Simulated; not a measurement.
Lr41+, configuration [Kr] 4d10 4f14 5s2.

Calculated with a radial shooting solver on a logarithmic mesh with Libxc functionals: non-relativistic Kohn-Sham, LDA (Slater exchange, Perdew-Wang correlation), spin-polarised, spherical densities, point nucleus; relativity is left out, which matters for an element this heavy.

Energy parts (Ry):
total: -65378.8295
kinetic: 65366.8236
electron-nucleus: -148173.3654
Hartree: 18333.5334
exchange-correlation: -905.8212

Orbitals (lengths in bohr, moments of r in powers of bohr; <r^-3> diverges for s and p1/2):
| orbital | occ. | eigenvalue (Ry) | <r^-3> |
|---|---|---|---|
| 1s | 2 | -9437.936 | - |
| 2s | 2 | -1762.029 | - |
| 2p | 6 | -1715.037 | 40060 |
| 3s | 2 | -536.2693 | - |
| 3p | 6 | -512.6966 | 9344 |
| 3d | 10 | -468.6320 | 1724 |
| 4s | 2 | -214.2797 | - |
| 4p | 6 | -202.9069 | 2647 |
| 4d | 10 | -181.6329 | 459.7 |
| 4f | 14 | -152.0464 | 128.2 |
| 5s | 2 | -113.5335 | - |

The highest occupied level is 5s at -1544.7 eV. The electron density at the nucleus is 7.914e+05 e/bohr^3. Summed over all electrons, <r^2> = 4.184 bohr^2, which gives a Langevin (diamagnetic) susceptibility term of -3.31 x 10^-6 cm^3/mol.

Cost: the run behind this took 0.2 s of wall time on one thread (processor not recorded).
